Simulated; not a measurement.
The numbers below are computed, except where a source is named.
The francium ion Fr7+, configuration [Xe] 4f14 5d(3/2: 4, 5/2: 5) 6s2 6p(1/2: 1, 3/2: 0) (not the ground configuration).

Code: a radial shooting solver on a logarithmic mesh with Libxc functionals. Model: Dirac Kohn-Sham, BLYP, spin-unpolarised, spherical densities, finite nucleus; Fermi nuclear charge, rms radius 5.6951 fm.

Energy parts (hartree):
| part | energy |
|---|---|
| total | -24306.9151 |
| kinetic | 28940.7066 |
| electron-nucleus | -61763.4390 |
| Hartree | 8946.7284 |
| exchange-correlation | -430.9111 |

Orbitals (lengths in bohr, moments of r in powers of bohr; <r^-3> diverges for s and p1/2):
| orbital | occ. | eigenvalue (hartree) | <r^2> | <r^-3> | <r^4> |
|---|---|---|---|---|---|
| 1s1/2 | 2 | -3719.099 | 0.0003058 | - | 2.627e-07 |
| 2s1/2 | 2 | -682.5102 | 0.004546 | - | 0.00003664 |
| 2p1/2 | 2 | -657.5031 | 0.003164 | - | 0.00002125 |
| 2p3/2 | 4 | -550.5778 | 0.004337 | 28880 | 0.00003693 |
| 3s1/2 | 2 | -170.8404 | 0.02939 | - | 0.001310 |
| 3p1/2 | 2 | -159.3889 | 0.02654 | - | 0.001122 |
| 3p3/2 | 4 | -135.1263 | 0.03276 | 6992 | 0.001680 |
| 3d3/2 | 4 | -116.4442 | 0.02477 | 1237 | 0.001081 |
| 3d5/2 | 6 | -111.3867 | 0.02644 | 981.0 | 0.001217 |
| 4s1/2 | 2 | -43.83187 | 0.1384 | - | 0.02755 |
| 4p1/2 | 2 | -38.74587 | 0.1391 | - | 0.02848 |
| 4p3/2 | 4 | -32.60360 | 0.1683 | 1784 | 0.04150 |
| 4d3/2 | 4 | -24.35035 | 0.1708 | 291.4 | 0.04543 |
| 4d5/2 | 6 | -23.20685 | 0.1805 | 225.4 | 0.05059 |
| 4f5/2 | 6 | -12.41506 | 0.1832 | 53.04 | 0.06195 |
| 4f7/2 | 8 | -12.13422 | 0.1884 | 49.98 | 0.06540 |
| 5s1/2 | 2 | -11.36565 | 0.6240 | - | 0.5488 |
| 5p1/2 | 2 | -9.48298 | 0.6895 | - | 0.6828 |
| 5p3/2 | 4 | -8.13975 | 0.8350 | 388.6 | 1.000 |
| 5d3/2 | 4 | -5.38219 | 1.104 | 50.55 | 1.837 |
| 5d5/2 | 5 | -5.18696 | 1.167 | 38.73 | 2.050 |
| 6s1/2 | 2 | -3.86284 | 2.785 | - | 10.69 |
| 6p1/2 | 1 | -3.28079 | 3.309 | - | 15.21 |
| 6p3/2 | 0 | -2.99563 | 3.900 | 84.16 | 20.98 |

The highest occupied level is 6p1/2 at -89.275 eV. Summed over all electrons, <r^2> = 31.23 bohr^2, which gives a Langevin (diamagnetic) susceptibility term of -24.7 x 10^-6 cm^3/mol. The electron density at the nucleus is 4.089e+06 e/bohr^3. The density falls to 0.001 e/bohr^3 at r = 3.00 bohr.

Cost: the run behind this took 0.17 s (wall time) on one thread (processor not recorded).
